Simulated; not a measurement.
Task: The actinium ion Ac9+ is in [Hg]. All-electron calculation, scalar-relativistic Kohn-Sham, PBE, spin-polarised, spherical densities, finite nucleus; Fermi nuclear charge, rms radius of each element as measured or else 0.836 A^(1/3) + 0.57 fm. Program: a radial shooting solver on a logarithmic mesh with Libxc functionals. Open shells are filled with parallel spins first. One electron is removed from 6s, 5s, 5d, 5p in turn, with full relaxation. Which removal costs least, and what does each cost?

Result: 6s 147.76 eV; 5d 199.90 eV; 5p 297.43 eV; 5s 386.29 eV. The 6s electron leaves first.

Cost: 5 timed runs behind this took 0.25 to 0.36 s of wall time each (median 0.28 s), on one thread (processor not recorded).
